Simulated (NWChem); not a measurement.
```csv
,SMILES,formula,geometry optimised at
A,FC1(F)C[C@H]1[SiH3],C3H6F2Si,PBE0/def2-SVP
B,[SiH3][Si@H]1N=CO1,CH5NOSi2,B3LYP/6-31G* (spherical d)
C,F[SiH3],SiH3F,PBE-D3(BJ)/def2-SVP
D,[AlH],"AlH, singlet",PBE0/def2-SVP
```

Problem. Rank by static isotropic polarisability, lowest first, as NWChem gives it at PBE/6-31G*. Flexible species stand in one conformer each, which need not be the lowest.

Solution. C (21.7 bohr³), D (37.2 bohr³), A (53.2 bohr³), B (63.8 bohr³)
